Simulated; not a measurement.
All-electron atom: Cf2+ in [Rn] 5f10.

Calculated with a radial shooting solver on a logarithmic mesh with Libxc functionals: Dirac Kohn-Sham, PBE, spin-unpolarised, spherical densities, point nucleus; open shells fill j = l - 1/2 first.

Energy parts (eV):
part                       energy
total                  -900930.25
kinetic                1150916.16
electron-nucleus      -2368682.99
Hartree                 331518.63
exchange-correlation    -14682.05

Orbitals (lengths in bohr, moments of r in powers of bohr; <r^-3> diverges for s and p1/2):
orbital,occ.,eigenvalue (eV),<r>,<r^-3>,<r^2>,<r^4>
1s1/2,2,-135467.5,0.01237,-,0.0002170,1.380e-07
2s1/2,2,-25934.84,0.05106,-,0.003165,0.00001811
2p1/2,2,-25044.44,0.04099,-,0.002151,0.00001017
2p3/2,4,-19771.07,0.05209,44570,0.003310,0.00002157
3s1/2,2,-6685.196,0.1334,-,0.02055,0.0006438
3p1/2,2,-6283.053,0.1249,-,0.01835,0.0005405
3p3/2,4,-5047.664,0.1448,11370,0.02440,0.0009326
3d3/2,4,-4432.511,0.1244,2036,0.01816,0.0005802
3d5/2,6,-4191.934,0.1301,1506,0.01975,0.0006751
4s1/2,2,-1773.789,0.2884,-,0.09405,0.01266
4p1/2,2,-1589.763,0.2858,-,0.09314,0.01271
4p3/2,4,-1257.520,0.3240,3107,0.1192,0.02065
4d3/2,4,-971.5011,0.3183,529.6,0.1167,0.02086
4d5/2,6,-911.9798,0.3293,380.3,0.1247,0.02374
4f5/2,6,-535.1782,0.3132,97.56,0.1142,0.02275
4f7/2,8,-518.8677,0.3185,90.50,0.1179,0.02419
5s1/2,2,-414.1004,0.5896,-,0.3888,0.2113
5p1/2,2,-339.4898,0.6090,-,0.4168,0.2470
5p3/2,4,-255.1547,0.6898,784.0,0.5343,0.4069
5d3/2,4,-147.1707,0.7585,113.6,0.6537,0.6433
5d5/2,6,-134.6713,0.7865,80.01,0.7029,0.7461
6s1/2,2,-70.1609,1.305,-,1.905,5.244
6p1/2,2,-48.3432,1.458,-,2.393,8.586
6p3/2,4,-35.3665,1.724,111.9,3.352,17.05
5f5/2,6,-18.8613,1.167,10.26,1.688,6.448
5f7/2,4,-17.2434,1.211,9.144,1.830,7.804

The highest occupied level is 5f7/2 at -17.243 eV. The density falls to 0.001 e/bohr^3 at r = 3.60 bohr.

The run behind this took 0.21 s on one thread (processor not recorded).
